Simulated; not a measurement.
Reactions of C3H9BO2 (`CC(C)B(O)O`).

Computed with an electronic-structure code on PBE0-D4/def2-TZVP structures; ΔE is electronic, products minus reactants. CBS: MP2 limit from def2 TZ/QZ plus the TZ coupled-cluster correction, frozen cores. This one scheme is used for every species. For Br, Ge outer-core shells are correlated without core-valence functions, which leaves a few kJ/mol of doubt a bond. Scalar relativity is left out up to krypton. One conformer a species, not always the lowest.

(1) Order these by ΔE at CCSD(T)/CBS, lowest first. (Estimate.)
A. `CC(C)B(O)O` + `Cl[SiH]1C=C1` → `CC(C)BO` + `OC1=C[SiH]1Cl`
B. `CC(C)B(O)O` + `C[NH][GeH]([OH])[Cl]` → `C[NH][GeH]([Cl])[O]C` + `CCB(O)O`
C. `CC(C)B(O)O` + `O=CS[SiH3]` → `O=CB(O)O` + `CC(C)S[SiH3]`
D. `CC(C)B(O)O` + `C[SiH2]O` → `C[SiH2]OB(O)O` + `CCC`
E. `CC(C)B(O)O` + `FCSS` → `CSSCF` + `CCB(O)O`
F. `CC(C)B(O)O` + HBr → `OB(O)Br` + `CCC`
G. `CC(C)B(O)O` + `[SiH3][SiH2]S` → `CS[SiH2][SiH3]` + `CCB(O)O`
H. `CC(C)B(O)O` + `NC=O` → `CNC=O` + `CCB(O)O`

Largest T1 diagnostic: 0.017, for `O=CS[SiH3]`.

Answers

(1) D (-133.5 kJ/mol), F (-77.5 kJ/mol), E (-8.5 kJ/mol), G (+7.9 kJ/mol), H (+18.6 kJ/mol), C (+38.6 kJ/mol), B (+54.1 kJ/mol), A (+192.8 kJ/mol).

Wall times of runs on species here: PBE0-D4/def2-TZVP vibrational analysis (14 runs), 3.5 s to 4.5 min each. They ran on 2 to 4 threads of various AMD EPYC, Arm Neoverse and Intel Xeon processors (where recorded). Some shared hosts; development build.
